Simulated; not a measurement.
The actinium ion Ac37+, configuration [Kr] 4d10 4f6. Calculated with a radial shooting solver on a logarithmic mesh with Libxc functionals: Dirac Kohn-Sham, relativistic LDA (MacDonald-Vosko exchange, VWN5 correlation), spin-unpolarised, spherical densities, finite nucleus; open shells fill j = l - 1/2 first; Fermi nuclear charge, rms radius 5.6697 fm.

Radial electron density D(r) = 4 pi r^2 rho(r):

r (bohr)  D(r) (e/bohr)
0.001217          24.62
0.001572          34.18
0.002031          46.57
0.002624          61.94
0.003389          79.87
0.004413          99.65
0.005701          117.5
0.007364          130.3
0.009513          134.8
0.01229           130.3
0.01587           121.7
0.0205            119.3
0.02649           132.3
0.03421           156.4
0.0442            170.2
0.05709           157.7
0.07375           138.3
0.09526           146.1
0.1231            161.2
0.159             132.2
0.2053            88.63
0.2674            89.52
0.3454            88.78
0.4461            48.08
0.5763            12.10
0.7444            1.242
0.9616          0.04326
1.242         0.0004001

D(r) has 4 maxima, at r = 0.00944, 0.0446, 0.122, 0.306 bohr, and minima at 0.0191, 0.0786, 0.230 bohr, inside which lie 2.06, 10.99, 30.10 electrons.

The calculation behind this took 0.11 s of wall time on one thread (processor not recorded).
